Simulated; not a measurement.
Excited configurations of Cf: one electron is placed in a higher orbital outside [Rn] 5f10 7s1. The ground configuration is [Rn] 5f10 7s2. Calculated with a radial shooting solver on a logarithmic mesh with Libxc functionals: scalar-relativistic Kohn-Sham, BLYP, spin-unpolarised, spherical densities, finite nucleus; Fermi nuclear charge, rms radius 5.84 fm (estimated from 0.836 A^(1/3) + 0.57 fm). Excitation = E - E(ground); binding = E(ion) - E, where the ion is the core of charge +1; n* = 1/sqrt(2 binding) in atomic units, and the quantum defect is n - n*.

\begin{tabular}{lrrrrr}
outer orbital & excitation (eV) & binding (eV) & quantum defect & eigenvalue (eV) & <r> (bohr) \\ \hline
6d & 3.215 & 3.356 & 3.986 & -0.753 & 4.223 \\
7p & 3.297 & 3.274 & 4.961 & -1.515 & 5.953 \\
7d & 5.239 & 1.332 & 3.804 & -0.594 & 12.50 \\
\end{tabular}

The Delta-SCF ionisation energy is 6.571 eV (NIST Atomic Spectra Database: 6.282 eV, measured). Self-interaction in the functional shifts the binding energies and quantum defects, so they are the method's values and not measured ones. Spin polarisation and multiplet splitting are left out, so open shells lie too high by an amount that depends on their filling. Spin-orbit splitting is averaged out at the scalar-relativistic level.

Beside tabulated values, note that spin-unpolarised runs miss the spin-polarisation part of the exchange energy of open shells, and scalar-relativistic runs lack spin-orbit coupling.

Time and hardware: 5 timed runs behind this took 0.24 to 0.72 s of wall time each (median 0.25 s), on one thread (processor not recorded).
